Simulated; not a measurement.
Species: Pa23+. Configuration: [Xe] 4f14. Calculated with a radial shooting solver on a logarithmic mesh with Libxc functionals: Dirac Kohn-Sham, LB94 model potential, spin-unpolarised, spherical densities, finite nucleus; Fermi nuclear charge, rms radius 5.6995 fm.

Normalised radial functions P(r) = r R(r) (large component), r in bohr:

| r | 5s1/2 |
|---|---|
| 0.0006267 | 0.1115 |
| 0.000816 | 0.1332 |
| 0.001063 | 0.1580 |
| 0.001384 | 0.1856 |
| 0.001802 | 0.2153 |
| 0.002346 | 0.2456 |
| 0.003055 | 0.2740 |
| 0.003977 | 0.2961 |
| 0.005179 | 0.3055 |
| 0.006744 | 0.2936 |
| 0.008781 | 0.2500 |
| 0.01143 | 0.1645 |
| 0.01489 | 0.0320 |
| 0.01939 | -0.1397 |
| 0.02525 | -0.3191 |
| 0.03287 | -0.4441 |
| 0.0428 | -0.4294 |
| 0.05574 | -0.2079 |
| 0.07258 | 0.1909 |
| 0.0945 | 0.5687 |
| 0.1231 | 0.6048 |
| 0.1602 | 0.1127 |
| 0.2086 | -0.6274 |
| 0.2717 | -0.9100 |
| 0.3538 | -0.2729 |
| 0.4606 | 0.8616 |
| 0.5998 | 1.5175 |
| 0.781 | 1.2597 |
| 1.017 | 0.5903 |
| 1.324 | 0.1480 |
| 1.724 | 0.0173 |
| 2.245 | 0.0008 |

5s1/2: eigenvalue -802.96 eV, 4 radial nodes at r = 0.0157, 0.0645, 0.167, 0.378 bohr, <r> = 0.647 bohr, 90 % of the charge inside 0.907 bohr.

Cost: the calculation behind this took 0.15 s on one thread (processor not recorded).
